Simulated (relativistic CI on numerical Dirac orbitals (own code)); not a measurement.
## Lr XLVIII: q coefficients and field-shift factors

Computed by Dirac-Coulomb-Breit CI, separate exchange-only KLI orbitals for each configuration, derivatives by finite differences, unscaled Slater integrals, QED left out (own radial code, finite nucleus).

Configuration list (outside the closed core [Ar] 3d10): 4s²4p⁶4d¹⁰4f¹⁰, 4s²4p⁶4d⁹4f¹¹, 4s²4p⁵4d¹⁰4f¹¹, 4s4p⁶4d¹⁰4f¹¹, 4p⁶4d¹⁰4f¹², 4p⁶4d¹⁰4f¹⁰5s². Levels of other configurations are missing.

With x = (α/α₀)² − 1 an excitation energy changes as ω = ω₀ + qx; K = 2q/ω₀ is the relative enhancement. Terms are leading LS components, so labels can repeat. The field-shift factor is F = δν/δ⟨r²⟩ for the transition from the lowest level.

Lowest level 4s²4p⁶4d¹⁰4f¹⁰ ⁵I8.

```
              Level  ω₀ (cm⁻¹)  q (cm⁻¹)        K  F (GHz/fm²)
 4s²4p⁶4d¹⁰4f¹⁰ ³G5      59989      1533   0.0511         2.58
 4s²4p⁶4d¹⁰4f¹⁰ ³D2      69401     116.7  0.00336         2.58
 4s²4p⁶4d¹⁰4f¹⁰ ³H6     100420     16050     0.32         6.73
 4s²4p⁶4d¹⁰4f¹⁰ ³F4     115865     12730     0.22         6.73
 4s²4p⁶4d¹⁰4f¹⁰ ³F4     123127      8710    0.141         6.43
 4s²4p⁶4d¹⁰4f¹⁰ ¹D2     169943     25430    0.299         11.1
 4s²4p⁶4d¹⁰4f¹⁰ ⁵I7     181121    183700     2.03         38.9
 4s²4p⁶4d¹⁰4f¹⁰ ⁵I8     213459    172800     1.62         38.7
 4s²4p⁶4d¹⁰4f¹⁰ ⁵F5     236967    188900     1.59           42
 4s²4p⁶4d¹⁰4f¹⁰ ³G4     240486    183800     1.53         41.3
 4s²4p⁶4d¹⁰4f¹⁰ ⁵G6     244967    186700     1.52         42.2
 4s²4p⁶4d¹⁰4f¹⁰ ³L9     250312    172000     1.37         40.4
 4s²4p⁶4d¹⁰4f¹⁰ ⁵F3     251839    185300     1.47         41.9
 4s²4p⁶4d¹⁰4f¹⁰ ³D1     252709    183700     1.45         41.8
 4s²4p⁶4d¹⁰4f¹⁰ ⁵S2     255146    181700     1.42         41.4
 4s²4p⁶4d¹⁰4f¹⁰ ³P0     259092     42620    0.329         17.6
 4s²4p⁶4d¹⁰4f¹⁰ ⁵G5     271277    193800     1.43         44.3
 4s²4p⁶4d¹⁰4f¹⁰ ³I7     272765    182100     1.34         42.8
4s²4p⁶4d¹⁰4f¹⁰ ³M10     278269    172500     1.24         41.9
 4s²4p⁶4d¹⁰4f¹⁰ ⁵D4     286462    186600      1.3         43.8
 4s²4p⁶4d¹⁰4f¹⁰ ³F3     286891    187800     1.31         43.9
 4s²4p⁶4d¹⁰4f¹⁰ ¹I6     300640    183700     1.22         44.1
 4s²4p⁶4d¹⁰4f¹⁰ ³G5     307330    182100     1.19           44
```

At this charge energies of transitions that change n are usually good to better than 1 %, and those within a shell (Δn = 0) to a few per cent.
